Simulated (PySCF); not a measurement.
Isomers of C7H8FN. Method: PySCF 2.14.0, PBE0-D3(BJ)/def2-SVP geometry optimisation, gas phase. One conformer each; no zero-point energy, no entropy. No frequencies were run at this level. Point groups hold within 0.08 Å.

**Question.** Order them by energy at this level, lowest first, and give relative energies in kcal/mol.
A. `[CH3:1]/[CH:2]=[C:3]([C:4]#[N:5])/[CH:6]=[C:7](/[CH3:8])[F:9]` with C2–C3–C6–C7 180°
B. `[NH2:1][CH2:2][c:3]1[cH:4][cH:5][cH:6][c:7]([F:8])[cH:9]1` with H–N1–C2–C3 -58° and 58°, N1–C2–C3–C4 -89°

**Answer.** B (0.0), A (32.5).

As drawn, the lower has an aromatic ring and an N–H bond, which the higher lacks; the higher has a C≡N group and a C=C bond outside aromatic rings, which the lower lacks.

| SMILES | E (Eh) | E rel (kcal/mol) | dipole (D) | point group | A, B, C (MHz) |
| --- | --- | --- | --- | --- | --- |
| NCc1cccc(F)c1 | -425.37264 | 0.0 | 1.27 | C1 | 2971, 1132, 874.3 |
| C/C=C(C#N)/C=C(/C)F | -425.32078 | 32.5 | 5.04 | – | 3037, 992.0, 754.8 |

Of two timed runs behind this (PBE0-D3(BJ)/def2-SVP geometry optimisation; inputs of 17 atoms), the shorter needed 2.2 min of wall time and the longer 2.3 min, on one thread (processor not recorded).
